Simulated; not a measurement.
Harmonic frequencies (cm⁻¹) at PBE0-D4/def2-TZVP from the program: 24, 120, 123, 259, 262, 331, 384, 529, 534, 619, 637, 687, 812, 856, 890, 893, 1111, 1198, 1314, 1370, 1390, 1448, 1471, 1640, 3031, 3095, 3111, 3593, 3692, 3833.

Each molecule was computed in one conformer, which needn't be the lowest.

Q: Which molecule is it?
A. `C#CC(C)(C)F`
B. `CB(N)B(O)Cl`
C. `BCS[SiH2]F`
D. `[SeH][SiH]1BC1`

A: B.

Wall-clock times of runs on species here: PBE0-D4/def2-TZVP vibrational analysis (4 runs), 66 s to 3.6 min each. They ran on 4 threads of Intel Xeon 6975P-C (where recorded). Some shared hosts; development build.
